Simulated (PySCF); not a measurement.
## Db⁸⁹⁺ (dubnium, charge +89) across methods

[Ne] 3s2 3p4, high-spin 3P determinant. Calculation: PySCF 2.14, in an even-tempered Gaussian basis (18 s from 35 bohr⁻², ratio 2.2; 12 p from 45 bohr⁻², ratio 2.2; 5 d from 180 bohr⁻², ratio 2.4; 4 f from 260 bohr⁻², ratio 2.4; 4 g from 400 bohr⁻², ratio 2.4); the non-relativistic Hamiltonian (point nucleus).

| method | E (hartree) | mean ε 3s β (eV) | mean ε 3p α (eV) | mean ε 3p β (eV) | Σ⟨r²⟩ (bohr²) | ⟨S²⟩ |
| --- | --- | --- | --- | --- | --- | --- |
| M06-2X | -24168.75 | -13356.3 | -13176.1 | -13143.9 | 0.1473 | 2.000 |
| LDA | -24155.39 | -13315.1 | -13127.7 | -13096.5 | 0.1474 | 2.000 |
| PBE0 | -24167.74 | -13339.4 | -13153.5 | -13121.3 | 0.1473 | 2.000 |
| r2SCAN | -24168.20 | -13323.5 | -13139.4 | -13105.0 | 0.1474 | 2.000 |
| PBE | -24167.54 | -13318.7 | -13131.4 | -13100.9 | 0.1473 | 2.000 |
| UHF | -24167.58396 | -13399.0 | -13217.9 | -13180.4 | 0.1474 | 2.000 |

(1) Estimate the same row for PW91.

A non-relativistic calculation at this Z misses sizeable relativistic shifts. Spin-orbit coupling is strong in this species (close to jj coupling), so the high-spin LS determinant is a model state, not a physical level.

Answers

(1) E (hartree) = -24168.69; mean ε 3s β (eV) = -13319.7; mean ε 3p α (eV) = -13132.2; mean ε 3p β (eV) = -13102.1; Σ⟨r²⟩ (bohr²) = 0.1473; ⟨S²⟩ = 2.000.
